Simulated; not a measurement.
Reactions of `[NH2][GeH2][NH2]`.

Gas-phase electronic energies from the program, PBE0-D4/def2-TZVP geometries. CBS: MP2 limit from def2 TZ/QZ plus the TZ coupled-cluster correction, frozen cores. This one scheme is used for every species. Functionals use def2-TZVPP. No spin–orbit coupling; open shells (•) take unrestricted orbitals. For Ge outer-core shells are correlated without core-valence functions, which leaves a few kJ/mol of doubt a bond. Scalar relativity is left out up to krypton. One conformer a species, not always the lowest.

```tsv
reaction	r2SCAN-D4 (kcal/mol)	MP2/CBS(def2) (kcal/mol)	HF/CBS(def2) (kcal/mol)
`[NH2][GeH2][NH2]` + `[NH2][GeH2][S]CF` → `[NH2][GeH2][S][GeH2][NH2]` + `NCF`	-17.1	-16.5	-15.8
`[NH2][GeH2][NH2]` + `[CH3]`• → `[NH][GeH2][NH2]`• + CH₄	3.3	8.8	0.7
`[NH2][GeH2][NH2]` + `CF` → `[NH2][GeH2][CH2]F` + NH₃	8.6	9.7	12.7
`[NH2][GeH2][NH2]` + `NCN[SiH3]` → `N[CH2][GeH2][NH2]` + `NN[SiH3]`	38.5	40.5	41.5
`[NH2][GeH2][NH2]` + `N[SiH](O)Cl` → `[NH2][GeH2][O][SiH](N)Cl` + NH₃	-12.8	-12.5	-12.1
`[NH2][GeH2][NH2]` + `FCS` → `[NH2][GeH2][S]CF` + NH₃	-12.5	-12.2	-7.8
`[NH2][GeH2][NH2]` + `CCl` → `[NH2][GeH2][CH2]Cl` + NH₃	6.3	5.6	10.2
`[NH2][GeH2][NH2]` + `[OH]`• → `[NH][GeH2][NH2]`• + H₂O	-9.7	-9.1	-1.5
`[NH2][GeH2][NH2]` + H₂O → `[NH2][GeH2][OH]` + NH₃	-5.9	-4.4	-6.8
`[NH2][GeH2][NH2]` + `C=S` → `[NH2][GeH2][CH]=S` + NH₃	4.1	3.7	8.0
```

(1) Give the CCSD(T)/CBS values in the same order. (An estimate is asked.)

Largest T1 diagnostic: 0.016, for `C=S`.

Results:

(1) The calculation gave: -16.2, 5.0, 9.1, 38.9, -12.5, -11.5, 5.7, -8.7, -4.6, 4.2 kcal/mol.

Wall times of runs on species here (2 to 13 atoms): PBE0-D4/def2-TZVPP single point (23 runs), 0.2 to 7.5 s each on 2 to 4 threads, plus one NVIDIA H100 GPU for 2 of the runs; PBE0-D4/def2-TZVP vibrational analysis (16 runs), 0.8 s to 2.2 min each on 2 to 4 threads. They ran on various AMD EPYC and Arm Neoverse processors (where recorded). Some hosts and some GPUs were shared with other jobs. The program was a development build.
